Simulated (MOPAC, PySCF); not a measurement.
[Zr(CH3)3(H)], neutral singlet in the gas phase. 

Cartesian coordinates (Å):
```xyz
14

Zr     0.1318     0.0148     0.0455
C      0.2787     0.4590    -2.1085
H     -0.7716     0.6450    -2.4427
H      0.6823    -0.3825    -2.7142
H      0.8731     1.3711    -2.3384
C      0.8631    -2.0209     0.4687
H      1.6862    -2.0573     1.2166
H      1.1891    -2.5784    -0.4376
H     -0.0145    -2.5611     0.9024
C      1.2563     1.5024     1.2207
H      1.7410     2.2895     0.6013
H      2.0289     1.0572     1.8863
H      0.4954     2.0015     1.8697
H     -1.6786     0.1083     0.5468
```
Charge 0, multiplicity 1.

All levels are single points at this geometry (PBE-D3(BJ)/def2-SVP); Pople sets use spherical d functions. Orbital energies aren't observables, and empty levels follow the basis.

M06-2X/6-31G* (LANL2DZ on Zr) in PySCF gives dipole (D) = 1.30.

Estimate the dipole (D) from each of these levels: B3LYP-D3(BJ)/def2-TZVP in PySCF; TPSSh-D3(BJ)/def2-TZVP in PySCF; SVWN5/6-31G* (LANL2DZ on Zr) in PySCF; PM6 in MOPAC; PM7 in MOPAC.


```
level                                  dipole (D)
-------------------------------------  ----------
B3LYP-D3(BJ)/def2-TZVP in PySCF              1.04
TPSSh-D3(BJ)/def2-TZVP in PySCF              1.06
SVWN5/6-31G* (LANL2DZ on Zr) in PySCF        1.47
PM6 in MOPAC                                 0.46
PM7 in MOPAC                                 0.69
```
